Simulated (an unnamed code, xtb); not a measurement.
# Group exchange: C3H4 + Si3H8O → C2H4Si + CH8OSi2

Gas-phase species: C3H4 (propyne) `C#CC`, singlet; Si3H8O `[SiH3]O[SiH2][SiH3]`, singlet; C2H4Si (ethynylsilane) `C#C[SiH3]`, singlet; CH8OSi2 `CO[SiH2][SiH3]`, singlet. The partners trade CH3 for SiH3: C–CH3 and O–SiH3 bonds give way to C–SiH3 and O–CH3.

Shapes, held fixed at every level: PBE0-D4/def2-TZVP. Flexible molecules stand in one conformer, not always the lowest. Programs: unnamed code, xtb 6.7.1. Electronic energies: no zero-point or thermal term.

| level | kind | ΔE (kJ/mol) | less CCSD(T)/CBS estimate |
| --- | --- | --- | --- |
| GFN2-xTB | semi-empirical | +188.3 | +44.4 |
| SPW92/def2-TZVPP | LDA | +142.2 | -1.7 |
| PBE-D4/def2-TZVPP | GGA | +135.4 | -8.5 |
| r2SCAN-D4/def2-TZVPP | meta-GGA | +143.8 | -0.1 |
| r2SCAN0-D4/def2-TZVPP | global hybrid | +148.6 | +4.7 |
| B2PLYP/def2-TZVPP | double hybrid | +142.6 | -1.3 |
| CCSD(T)/def2-SVP | coupled cluster or CI | +130.2 | -13.7 |
| CCSD(T)/def2-TZVPP | coupled cluster or CI | +140.4 | -3.5 |
| CCSD(T)/CBS estimate | coupled cluster or CI | +143.9 | 0.0 |

The highest level, CCSD(T)/CBS estimate, gives ΔE = +143.9 kJ/mol; the levels span +130.2 to +188.3. The column of differences is taken from that level and isn't an error. No measured value is set beside it here. The CBS estimate extrapolates MP2 from def2-TZVPP and def2-QZVPP and adds CCSD(T) − MP2 in the triple-zeta set, cores frozen.

The unnamed code was a development build.
